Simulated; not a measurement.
Nudged elastic band run: FGe2H7S

Input:

```yaml
crystal:
  periodic: [false, false, false]
  atoms:
    - { symbol: Ge, position_ang: [-0.284987, 0.378498, -0.319844] }
    - { symbol: F, position_ang: [0.597641, -0.024737, 1.134752] }
    - { symbol: H, position_ang: [0.744094, 1.041409, -1.239721] }
    - { symbol: H, position_ang: [-1.340182, 1.395153, 0.12504] }
    - { symbol: Ge, position_ang: [-1.23581, -1.700511, -1.2162] }
    - { symbol: H, position_ang: [-2.053749, -2.405207, -0.13229] }
    - { symbol: H, position_ang: [-2.165697, -1.308842, -2.375477] }
    - { symbol: H, position_ang: [-0.129937, -2.61452, -1.742929] }
    - { symbol: S, position_ang: [1.260872, -3.450631, 1.741674] }
    - { symbol: H, position_ang: [0.302774, -3.614853, 2.657118] }
    - { symbol: H, position_ang: [1.270581, -2.119457, 1.843777] }
basis:
  gaussian: { orbitals: def2-SVP }
hamiltonian:
  xc: hf
neb:
  order_check: false
  images: 7
  f_tol: 0.05
  max_iterations: 60
  final_atoms:
    - { symbol: Ge, position_ang: [0.52032699, -0.40947725, -0.31581788] }
    - { symbol: F, position_ang: [-1.4422827, -1.14486148, 2.49013339] }
    - { symbol: H, position_ang: [1.54538562, -0.07878804, -1.40733795] }
    - { symbol: H, position_ang: [0.04458899, 0.88644716, 0.33986361] }
    - { symbol: Ge, position_ang: [-1.31076604, -1.8065177, -1.18022958] }
    - { symbol: H, position_ang: [-1.94316933, -2.61307105, -0.04724925] }
    - { symbol: H, position_ang: [-2.36154921, -0.91180555, -1.8476706] }
    - { symbol: H, position_ang: [-0.73370988, -2.76693463, -2.23069689] }
    - { symbol: S, position_ang: [1.60215572, -1.48633325, 1.3704473] }
    - { symbol: H, position_ang: [1.61226156, -2.70427852, 0.82114161] }
    - { symbol: H, position_ang: [-0.56764172, -1.38807769, 2.48331625] }
  initial_path:
    images:
      - { positions_ang: [[-0.284987, 0.378498, -0.319844], [0.597641, -0.024737, 1.134752], [0.744094, 1.041409, -1.239721], [-1.340182, 1.395153, 0.12504], [-1.23581, -1.700511, -1.2162], [-2.053749, -2.405207, -0.13229], [-2.165697, -1.308842, -2.375477], [-0.129937, -2.61452, -1.742929], [1.260872, -3.450631, 1.741674], [0.302774, -3.614853, 2.657118], [1.270581, -2.119457, 1.843777]] }
      - { positions_ang: [[-0.22016318, 0.28517055, -0.23953607], [0.47049443, -0.02326897, 1.35806384], [0.9091136, 0.79048112, -1.0788528], [-1.206524, 1.36202163, -0.02036895], [-1.21818013, -1.76630767, -1.10164813], [-1.98590289, -2.48009878, 0.01464058], [-2.19713516, -1.37207712, -2.21766273], [-0.13735475, -2.68559586, -1.67635142], [1.1970654, -3.14116959, 1.48678392], [0.25853254, -3.52571068, 2.09710092], [1.09565415, -1.86714263, 1.85373083]] }
      - { positions_ang: [[-0.15533936, 0.1918431, -0.15922813], [0.34334787, -0.02180094, 1.58137568], [1.07413321, 0.53955324, -0.91798459], [-1.07286601, 1.32889026, -0.16577789], [-1.20055026, -1.83210434, -0.98709626], [-1.91805679, -2.55499057, 0.16157116], [-2.22857332, -1.43531225, -2.05984846], [-0.14477251, -2.75667171, -1.60977385], [1.1332588, -2.83170818, 1.23189384], [0.21429107, -3.43656836, 1.53708385], [0.9207273, -1.61482825, 1.86368467]] }
      - { positions_ang: [[-0.09051554, 0.09851565, -0.0789202], [0.2162013, -0.02033292, 1.80468752], [1.23915281, 0.28862536, -0.75711639], [-0.93920801, 1.29575888, -0.31118684], [-1.18292039, -1.897901, -0.87254439], [-1.85021068, -2.62988235, 0.30850174], [-2.26001148, -1.49854737, -1.9020342], [-0.15219026, -2.82774757, -1.54319627], [1.0694522, -2.52224676, 0.97700376], [0.17004961, -3.34742604, 0.97706677], [0.74580045, -1.36251388, 1.8736385]] }
      - { positions_ang: [[-0.02569172, 0.0051882, 0.00138773], [0.08905473, -0.01886489, 2.02799936], [1.40417242, 0.03769748, -0.59624818], [-0.80555001, 1.26262751, -0.45659579], [-1.16529052, -1.96369767, -0.75799252], [-1.78236457, -2.70477413, 0.45543232], [-2.29144963, -1.56178249, -1.74421993], [-0.15960802, -2.89882343, -1.4766187], [1.0056456, -2.21278535, 0.72211368], [0.12580814, -3.25828372, 0.41704969], [0.57087359, -1.1101995, 1.88359233]] }
      - { positions_ang: [[0.11081295, -0.09847816, -0.07791367], [-0.29377962, -0.30036403, 2.14353287], [1.43947572, 0.0085761, -0.79902062], [-0.59301526, 1.16858242, -0.25748094], [-1.2016594, -1.92440268, -0.86355179], [-1.82256576, -2.68184836, 0.32976192], [-2.30897453, -1.39928826, -1.7700826], [-0.30313348, -2.86585123, -1.66513824], [1.15477313, -2.03117233, 0.88419709], [0.4974215, -3.11978242, 0.51807267], [0.28624477, -1.17966905, 2.03352331]] }
      - { positions_ang: [[0.24731763, -0.20214453, -0.15721508], [-0.67661398, -0.58186318, 2.25906638], [1.47477902, -0.02054528, -1.00179307], [-0.38048051, 1.07453734, -0.05836609], [-1.23802828, -1.88510769, -0.96911105], [-1.86276695, -2.65892259, 0.20409153], [-2.32649942, -1.23679402, -1.79594526], [-0.44665895, -2.83287903, -1.85365779], [1.30390066, -1.8495593, 1.04628049], [0.86903485, -2.98128112, 0.61909565], [0.00161594, -1.2491386, 2.18345429]] }
      - { positions_ang: [[0.38382231, -0.30581089, -0.23651648], [-1.05944834, -0.86336233, 2.37459988], [1.51008232, -0.04966666, -1.20456551], [-0.16794576, 0.98049225, 0.14074876], [-1.27439716, -1.84581269, -1.07467032], [-1.90296814, -2.63599682, 0.07842114], [-2.34402432, -1.07429979, -1.82180793], [-0.59018441, -2.79990683, -2.04217734], [1.45302819, -1.66794627, 1.2083639], [1.24064821, -2.84277982, 0.72011863], [-0.28301289, -1.31860814, 2.33338527]] }
      - { positions_ang: [[0.52032699, -0.40947725, -0.31581788], [-1.4422827, -1.14486148, 2.49013339], [1.54538562, -0.07878804, -1.40733795], [0.04458899, 0.88644716, 0.33986361], [-1.31076604, -1.8065177, -1.18022958], [-1.94316933, -2.61307105, -0.04724925], [-2.36154921, -0.91180555, -1.8476706], [-0.73370988, -2.76693463, -2.23069689], [1.60215572, -1.48633325, 1.3704473], [1.61226156, -2.70427852, 0.82114161], [-0.56764172, -1.38807769, 2.48331625]] }
```

Launched with:

```bash
$ dft run input.yaml --threads 4 --pin off --max-ram 5120MiB --backend cpu --events-out ev --progress --plain --runs-dir out
```

Output, in part (warnings, iteration lines, the closing report on the highest movable image, with atoms numbered from 0):

```
NEB end point (image 0): max|allowed force component| = 2.193e-2 eV/Å (the criterion of neb.relax_end_points is 1.000e-2)
NEB end point (image 8): max|allowed force component| = 2.057e-2 eV/Å (the criterion of neb.relax_end_points is 1.000e-2)
NEB iter   1: max|band force component| = 8.373e0 eV/Å  barrier→ = 4.6577 eV  barrier← = 4.4895 eV  Δτ_max = 0.2000 Å  (301 SCF iters)
NEB iter   2: max|band force component| = 2.935e0 eV/Å  barrier→ = 3.0335 eV  barrier← = 2.8653 eV  Δτ_max = 0.1985 Å  (225 SCF iters)
NEB iter   3: max|band force component| = 1.517e0 eV/Å  barrier→ = 2.2253 eV  barrier← = 2.0571 eV  Δτ_max = 0.1997 Å  (226 SCF iters)
NEB iter   4: max|band force component| = 1.101e0 eV/Å  barrier→ = 1.9035 eV  barrier← = 1.7353 eV  Δτ_max = 0.2000 Å  (227 SCF iters)
NEB iter   5: max|band force component| = 1.008e0 eV/Å  barrier→ = 1.7782 eV  barrier← = 1.6100 eV  Δτ_max = 0.1009 Å  (215 SCF iters)
NEB iter   6: max|band force component| = 8.863e-1 eV/Å  barrier→ = 1.7022 eV  barrier← = 1.5340 eV  Δτ_max = 0.0505 Å  (222 SCF iters)
NEB iter   7: max|band force component| = 7.866e-1 eV/Å  barrier→ = 1.6980 eV  barrier← = 1.5298 eV  Δτ_max = 0.0505 Å  (217 SCF iters)
NEB iter   8: max|band force component| = 5.495e-1 eV/Å  barrier→ = 1.6728 eV  barrier← = 1.5046 eV  Δτ_max = 0.1003 Å  (216 SCF iters)
NEB iter   9: max|band force component| = 7.077e-1 eV/Å  barrier→ = 1.5826 eV  barrier← = 1.4144 eV  Δτ_max = 0.0500 Å  (231 SCF iters)
NEB iter  10: max|band force component| = 5.878e-1 eV/Å  barrier→ = 1.4215 eV  barrier← = 1.2533 eV  Δτ_max = 0.0501 Å  (219 SCF iters)
NEB iter  11: max|band force component| = 1.128e0 eV/Å  barrier→ = 1.2882 eV  barrier← = 1.1200 eV  CI = image 4  Δτ_max = 0.1010 Å  (221 SCF iters)
NEB iter  12: max|band force component| = 8.711e-1 eV/Å  barrier→ = 1.3476 eV  barrier← = 1.1794 eV  CI = image 5  Δτ_max = 0.2000 Å  (226 SCF iters)
NEB iter  13: max|band force component| = 1.010e0 eV/Å  barrier→ = 1.8157 eV  barrier← = 1.6475 eV  CI = image 5  Δτ_max = 0.1007 Å  (229 SCF iters)
NEB iter  14: max|band force component| = 9.594e-1 eV/Å  barrier→ = 2.0366 eV  barrier← = 1.8684 eV  CI = image 5  Δτ_max = 0.0998 Å  (227 SCF iters)
NEB iter  15: max|band force component| = 8.376e-1 eV/Å  barrier→ = 2.0898 eV  barrier← = 1.9216 eV  CI = image 5  Δτ_max = 0.1659 Å  (231 SCF iters)
NEB iter  16: max|band force component| = 6.070e-1 eV/Å  barrier→ = 2.1138 eV  barrier← = 1.9456 eV  CI = image 5  Δτ_max = 0.1875 Å  (219 SCF iters)
NEB iter  17: max|band force component| = 4.947e-1 eV/Å  barrier→ = 2.1048 eV  barrier← = 1.9367 eV  CI = image 5  Δτ_max = 0.0702 Å  (228 SCF iters)
NEB iter  18: max|band force component| = 4.657e-1 eV/Å  barrier→ = 2.0882 eV  barrier← = 1.9200 eV  CI = image 5  Δτ_max = 0.0704 Å  (221 SCF iters)
NEB iter  19: max|band force component| = 3.472e-1 eV/Å  barrier→ = 2.0658 eV  barrier← = 1.8977 eV  CI = image 5  Δτ_max = 0.0473 Å  (222 SCF iters)
NEB iter  20: max|band force component| = 2.317e-1 eV/Å  barrier→ = 2.0532 eV  barrier← = 1.8851 eV  CI = image 5  Δτ_max = 0.0707 Å  (213 SCF iters)
NEB iter  21: max|band force component| = 1.226e-1 eV/Å  barrier→ = 2.0437 eV  barrier← = 1.8755 eV  CI = image 5  Δτ_max = 0.0883 Å  (222 SCF iters)
NEB iter  22: max|band force component| = 7.988e-2 eV/Å  barrier→ = 2.0381 eV  barrier← = 1.8699 eV  CI = image 5  Δτ_max = 0.1805 Å  (212 SCF iters)
NEB iter  23: max|band force component| = 1.562e-1 eV/Å  barrier→ = 2.0355 eV  barrier← = 1.8673 eV  CI = image 5  Δτ_max = 0.0879 Å  (208 SCF iters)
NEB iter  24: max|band force component| = 1.108e-1 eV/Å  barrier→ = 2.0387 eV  barrier← = 1.8705 eV  CI = image 5  Δτ_max = 0.0688 Å  (211 SCF iters)
NEB iter  25: max|band force component| = 6.259e-2 eV/Å  barrier→ = 2.0347 eV  barrier← = 1.8665 eV  CI = image 5  Δτ_max = 0.0894 Å  (209 SCF iters)
NEB iter  26: max|band force component| = 9.149e-2 eV/Å  barrier→ = 2.0356 eV  barrier← = 1.8674 eV  CI = image 5  Δτ_max = 0.0456 Å  (213 SCF iters)
NEB iter  27: max|band force component| = 6.678e-2 eV/Å  barrier→ = 2.0340 eV  barrier← = 1.8658 eV  CI = image 5  Δτ_max = 0.0452 Å  (210 SCF iters)
NEB iter  28: max|band force component| = 4.184e-2 eV/Å  barrier→ = 2.0340 eV  barrier← = 1.8658 eV  CI = image 5  Δτ_max = 0.0000 Å  (420 SCF iters)
Total energy: -126560.17407319 eV, -4651.0006116227 hartree
Atom 0 at    -0.029932    -0.217865    -0.110845 Å, force    -0.014869    -0.003412    -0.029963 eV/Å
Atom 1 at     0.153233    -0.096557     1.944337 Å, force     0.004249     0.012484     0.043847 eV/Å
Atom 2 at     1.311516     0.212205    -0.682643 Å, force     0.003231    -0.001022    -0.000077 eV/Å
Atom 3 at    -0.888792     1.042447     0.102667 Å, force     0.003057    -0.003787    -0.000078 eV/Å
Atom 4 at    -1.362557    -1.988480    -1.159774 Å, force     0.002841     0.000182    -0.001751 eV/Å
Atom 5 at    -2.088199    -2.748701    -0.047632 Å, force     0.000797    -0.002129    -0.000917 eV/Å
Atom 6 at    -2.397679    -1.337023    -2.089926 Å, force    -0.000762    -0.000034     0.000541 eV/Å
Atom 7 at    -0.440545    -2.914387    -1.948175 Å, force     0.001449     0.000958    -0.002035 eV/Å
Atom 8 at     1.469673    -2.287068     1.087997 Å, force    -0.006232     0.002002     0.007264 eV/Å
Atom 9 at     0.500319    -3.163917     1.372938 Å, force    -0.001026     0.002221    -0.000429 eV/Å
Atom 10 at     0.738562    -0.924352     2.006956 Å, force     0.007264    -0.007463    -0.016401 eV/Å
Dipole moment:    -0.517119     0.230031    -0.377324 e Å
```

It converged. Neighbouring images differ by up to 1.7 eV, so the band resolves the path poorly. A vibrational analysis at the climbing image gives one clearly imaginary mode, 394i cm⁻¹: a first-order saddle point. The orbitals stay closed-shell, which can raise the energy where a bond breaks towards radicals; this wasn't checked here.

Final band (atoms are numbered from 1 in the order of the input):

```
image  path coordinate (Å)  energy (kJ/mol)  Ge1–F2 (Å)  S9–H11 (Å)  Ge1–S9 (Å)
    0                 0.00              0.0        1.75        1.34        4.62
    1                 0.80              0.6        1.75        1.33        4.44
    2                 1.59              1.2        1.75        1.33        4.17
    3                 2.39              3.7        1.75        1.33        3.79
    4                 3.18             43.6        1.78        1.35        3.24
    5                 3.98            196.2        2.07        1.80        2.82
    6                 5.58             36.1        3.23        2.22        2.30
    7                 7.19             19.5        3.72        2.42        2.28
    8                 8.79             16.2        3.50        2.44        2.27
```

The run took 3.3 min on 4 threads of Intel(R) Xeon(R) 6975P-C (Granite Rapids), on a shared host, peak memory 0.41 GiB.
